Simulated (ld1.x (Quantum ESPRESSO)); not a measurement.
# neptunium (Np): what ld1.x (Quantum ESPRESSO) 7.5 does with a changed input

Command:

```bash
ld1.x < Np.in > Np.out
```

Input:

```
&input
   title='Np', zed=93., rel=1, dft='PBESOL', iswitch=3,
   config='[Rn] 5f4 6d1 7s1.5 7p0',
   nld=4, rlderiv=5.10, eminld=-6.0, emaxld=5.0, deld=0.02
 /
 &inputp
   pseudotype=3, tm=.true., lloc=-1, rcloc=1.50,
   nlcc=.true.,
   which_augfun='PSQ', rmatch_augfun=1.35,
   file_pseudopw='Np.UPF', file_wfcaegen='ae.wfc', file_wfcncgen='nc.wfc', file_beta='beta', file_chi='chi', file_wfcusgen='us.wfc'
 /
8
6S  1  0   2.00   0.00  1.85  2.20  0.0
7S  2  0   1.50   0.00  2.20  1.85  0.0
6P  2  1   6.00   0.00  2.30  2.55  0.0
7P  3  1   0.00   0.00  2.30  2.55  0.0
6D  3  2   1.00   0.00  3.40  4.70  0.0
6D  3  2   0.00   2.05  3.40  4.70  0.0
5F  4  3   4.00   0.00  1.35  1.40  0.0
5F  4  3   0.00   0.30  1.35  1.40  0.0
 &test
   configts(1)='5f4 6s2 6p6 6d1 7s1.5 7p0'
 /
```

Output:

```
Program LD1 v.7.5

 %%%%%%%%%%%%%%%%%%%%%%%%%%%%%%%%%%%%%%%%%%%%%%%%%%%%%%%%%%%%%%%%%%%%%%%%%%%%%%
     Error in routine read_psconfig (1):
     rcut or rcutus is wrong
 %%%%%%%%%%%%%%%%%%%%%%%%%%%%%%%%%%%%%%%%%%%%%%%%%%%%%%%%%%%%%%%%%%%%%%%%%%%%%%

     stopping ...
```

**Question.** This input was made by a single change from one that runs to its end. What was changed?

**Answer.** The change: rcut and rcutus of 7S swapped. The program refuses the input: "read_psconfig: rcut or rcutus is wrong".
